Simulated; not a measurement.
Task: Coulomb parameter of the 4f shell of the neodymium ion Nd3+ in the model configuration [Xe] 4f2 6s1, as a second difference U = [E(n + 0.5) + E(n - 0.5) - 2 E(n)] / (0.5)^2 with all orbitals relaxed. "Bare": the charge of the atom changes with n. "Screened": the 6s shell takes up the change at fixed total charge, which measures U(4f,4f) + U(6s,6s) - 2 U(4f,6s). Method: scalar-relativistic Kohn-Sham, PBE, spin-unpolarised, spherical densities, point nucleus; computed with a radial shooting solver on a logarithmic mesh with Libxc functionals. Estimate both.

Result: U(bare) = 19.252 eV, U(screened by 6s) = 8.290 eV, against the Slater integral F0(4f,4f) = 27.719 eV with frozen orbitals.

Time and hardware: 5 timed runs behind this took 0.18 to 0.19 s of wall time each (median 0.18 s), on one thread (processor not recorded).
